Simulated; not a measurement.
## Reading a saddle point

A first-order saddle point of CH5FOSi, closed shell, PBE0-D4/def2-TZVP, with one imaginary mode of 821i cm⁻¹:

```xyz
9
angstrom
Si -0.8037 -0.3675 0.2985
F -0.4639 1.6029 0.8472
O 0.1281 -1.4000 -0.5872
C 0.9026 -0.1469 -0.5431
H 0.2909 1.0847 0.2455
H -0.9047 -0.7674 1.7108
H -2.0428 0.0142 -0.3972
H 1.8553 -0.2892 -0.0328
H 1.0381 0.2691 -1.5416
```

Basis: def2-TZVPP and def2-QZVPP; cores frozen in the correlated methods. Extrapolation: Hartree–Fock as exp(−7.88 √X), correlation as X^−2.97.

(1) Which contacts change along the imaginary mode, and what lies on either side? (A judgement: the text doesn't fix the answer.)

(2) Which side is lower, and how far does the saddle lie above each? (To be estimated.)

T1 diagnostic: at most 0.014.

Results:

(1) By the calculation: The step is CH₅FOSi ([CH3][O][SiH2][F]) → CH₄OSi ([CH2]1[O][SiH2]1) + HF, with the molecules in contact on both sides. Shortening one way: Si1–C4, F2–H5; lengthening the same way: Si1–F2, C4–H5.
| pair | one side (Å) | saddle (Å) | other side (Å) |
| --- | --- | --- | --- |
| Si1–C4 | 2.70 | 1.92 | 1.83 |
| F2–H5 | 3.32 | 1.10 | 0.93 |
| Si1–F2 | 1.60 | 2.07 | 3.23 |
| C4–H5 | 1.09 | 1.59 | 2.10 |

(2) By the calculation: The side with Si1–F2, C4–H5 short is lower by 3.365 eV; the saddle lies 3.903 eV above it and 0.538 eV above the other (CCSD(T) at an estimated basis limit (MP2 extrapolated from triple and quadruple zeta, plus CCSD(T) − MP2 in triple zeta); electronic energies).

Labels in which every atom is bracketed show which atoms are joined, not bond orders.

For scale, one of the runs: CCSD(T)/def2-TZVPP, 205 basis functions, launched by `dft run in.yaml --threads 4 --pin off --events-out ev --progress --plain --max-ram 9574MiB`. The run took 44 s on 4 CPU threads of an Arm Neoverse V1 (shared host), with 2.7 GiB of host memory at its peak.
